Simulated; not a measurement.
Q: Species: U45+. Configuration: [Kr] 4d10 4f1. Calculated with a radial shooting solver on a logarithmic mesh with Libxc functionals: non-relativistic Kohn-Sham, PBE, spin-polarised, spherical densities, point nucleus; open shells are filled with parallel spins first (spin-orbit coupling, left out, can overturn this in heavy ions); relativity is left out, which matters for an element this heavy. Some entries of the table are withheld. Estimate them.

orbital,occ.,eigenvalue (Ry),<1/r> (bohr^-1)
1s down,1,-7530.040,91.44
1s up,1,-7530.040,91.44
2s up,1,-1427.438,21.68
2s down,1,-1427.427,21.68
2p up,3,-1385.681,21.72
2p down,3,-1385.674,21.72
3s up,1,-466.7098,8.623
3s down,1,-466.5240,8.625
3p up,3,-446.8003,8.581
3p down,3,-446.6335,8.583
3d up,5,-409.8457,8.508
3d down,5,-409.7291,8.511
4s up,1,-208.4786,4.222
4s down,1,-208.3281,4.220
4p up,3,-199.2923,4.168
4p down,3,-199.1381,4.165
4d up,5,(1),4.063
4d down,5,(2),4.060
4f up,1,-161.4139,(3)
4f down,0,-161.2000,(4)
5s up,0,(5),2.426
5s down,0,(6),2.424
5p up,0,-113.1461,2.388
5p down,0,-113.0825,2.387

A: 
(1) 4d up eigenvalue (Ry): -182.6387
(2) 4d down eigenvalue (Ry): -182.4701
(3) 4f up <1/r> (bohr^-1): 3.894
(4) 4f down <1/r> (bohr^-1): 3.892
(5) 5s up eigenvalue (Ry): -117.5921
(6) 5s down eigenvalue (Ry): -117.5291

Time and hardware: the calculation behind this took 0.16 s of wall time on one thread (processor not recorded).
